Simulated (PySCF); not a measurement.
Screening by computed properties: pick the candidate that meets the target.

Species are written as SMILES; each is one conformer at its optimised geometry, gas phase, non-relativistic unless stated; the electronic structure was computed with PySCF and density fitting.

Dipoles, sizes and rotational constants follow the conformer. The torsions of the flexible species, by atom-mapped SMILES:
- `[CH3:1]/[CH:2]=[C:3]1[CH:4]=[C:5]/1[O:6][CH3:7]`: C4–C5–O6–C7 0°
- `[CH3:1][C:2]#[C:3][CH2:4][C:5]([CH3:6])=[O:7]`: C3–C4–C5–C6 -2°
- `[CH:1]#[C:2][C:3](=[CH2:4])[O:5][CH2:6][CH3:7]`: C2–C3–O5–C6 180°, C3–O5–C6–C7 180°
- `[OH:1][CH2:2][CH:3]1[CH:4]=[CH:5][CH:6]=[CH:7]1`: O1–C2–C3–C4 55°, H–O1–C2–C3 42°
- `[CH3:1][CH:2]=[C:3]=[CH:4][C:5]([CH3:6])=[O:7]`: C3–C4–C5–C6 2°
- `[CH:1]#[C:2][CH2:3][CH2:4][C:5]([CH3:6])=[O:7]`: C2–C3–C4–C5 180°, C3–C4–C5–C6 180°

The conformers of `O[C@@H]1[C@H]2C=CC[C@@H]12` aren't listed.

Question: Wanted: HOMO energy below -6.7 eV (B3LYP/def2-SVPD) and HOMO–LUMO gap below 6.3 eV (B3LYP/def2-SVPD), at PBE0-D3(BJ)/def2-SVP geometries. Which candidate meets both?
A. `C#CC(=C)OCC`
B. `CC#CCC(C)=O`
C. `[OH][Zn][OH]`
D. `C/C=C1C=C/1OC`
E. `O[C@@H]1[C@H]2C=CC[C@@H]12`

Answer: B. Computed values:
```csv
species,HOMO energy,HOMO–LUMO gap
[OH][Zn][OH],-8.00 eV,6.37 eV
CC#CCC(C)=O,-6.88 eV,6.00 eV
C#CC(=C)OCC,-6.49 eV,5.70 eV
O[C@@H]1[C@H]2C=CC[C@@H]12,-6.26 eV,6.23 eV
C/C=C1C=C/1OC,-5.15 eV,5.23 eV
```

Question: Wanted: electronic spatial extent ⟨r²⟩ about the centre of nuclear charge between 1000 bohr² and 1060 bohr² (B3LYP/def2-SVPD) and static isotropic polarisability above 82 au (B3LYP/def2-SVPD), at PBE0-D3(BJ)/def2-SVP geometries. Which candidate meets both?
A. `CC#CCC(C)=O`
B. `[OH][Zn][OH]`
C. `OCC1C=CC=C1`
D. `C/C=C1C=C/1OC`
E. `C(C=C=CC)(C)=O`
F. `C#CCCC(C)=O`

Answer: E. Computed values:
| species | electronic spatial extent ⟨r²⟩ about the centre of nuclear charge | static isotropic polarisability |
| --- | --- | --- |
| [OH][Zn][OH] | 277 bohr² | 32.0 au |
| OCC1C=CC=C1 | 687 bohr² | 72.8 au |
| C/C=C1C=C/1OC | 986 bohr² | 80.4 au |
| C(C=C=CC)(C)=O | 1041 bohr² | 82.9 au |
| C#CCCC(C)=O | 1072 bohr² | 74.9 au |
| CC#CCC(C)=O | 1095 bohr² | 76.6 au |

Question: Wanted: lowest triplet excitation (Tamm–Dancoff) between 3.6 eV and 4.4 eV (TDA B3LYP/def2-SVPD) and lowest singlet excitation below 5 eV (TDDFT B3LYP/def2-SVPD), at PBE0-D3(BJ)/def2-SVP geometries. Which candidate meets both?
A. `OCC1C=CC=C1`
B. `CC#CCC(C)=O`
C. `C/C=C1C=C/1OC`
D. `O[C@@H]1[C@H]2C=CC[C@@H]12`
E. `[OH][Zn][OH]`

Answer: B. Computed values:
```csv
species,lowest triplet excitation (Tamm–Dancoff),lowest singlet excitation
OCC1C=CC=C1,3.00 eV,4.78 eV
C/C=C1C=C/1OC,3.39 eV,4.50 eV
CC#CCC(C)=O,3.86 eV,4.37 eV
O[C@@H]1[C@H]2C=CC[C@@H]12,4.02 eV,5.63 eV
[OH][Zn][OH],4.77 eV,5.09 eV
```

Cost: 8 timed runs behind this (TDDFT B3LYP/def2-SVPD; inputs of 5 to 15 atoms) took 6.2 s to 2.6 min of wall time each (median 66 s), on one thread (processor not recorded).
